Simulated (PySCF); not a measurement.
The group X on BH2-X is varied. All species are isolated molecules in the gas phase. One relaxed conformer stands for each flexible species; it need not be the lowest. Strings in code marks are SMILES.

Level of theory: M06-2X/def2-TZVP run with PySCF. All candidates: neutral, multiplicity 1. Delta-SCF ions had no search for a lower state. Excitations are Tamm–Dancoff values on a coarser integration grid. The basis has no diffuse functions, so Rydberg states are missing or too high.

HOMO–LUMO gap: 9.68 eV
S1 excitation (TDA): 7.19 eV
vertical ionisation energy (Delta-SCF): 9.69 eV

**Question.** Identify which member has these values.
A. `BN(C)C`
B. `BSC`
C. `BCC`
D. `BC(F)F`

**Answer.** A, `BN(C)C`. The others give `BC(F)F`: 9.15 eV, 5.19 eV, 12.06 eV; `BCC`: 9.68 eV, 5.67 eV, 11.33 eV; `BSC`: 8.62 eV, 5.90 eV, 10.12 eV
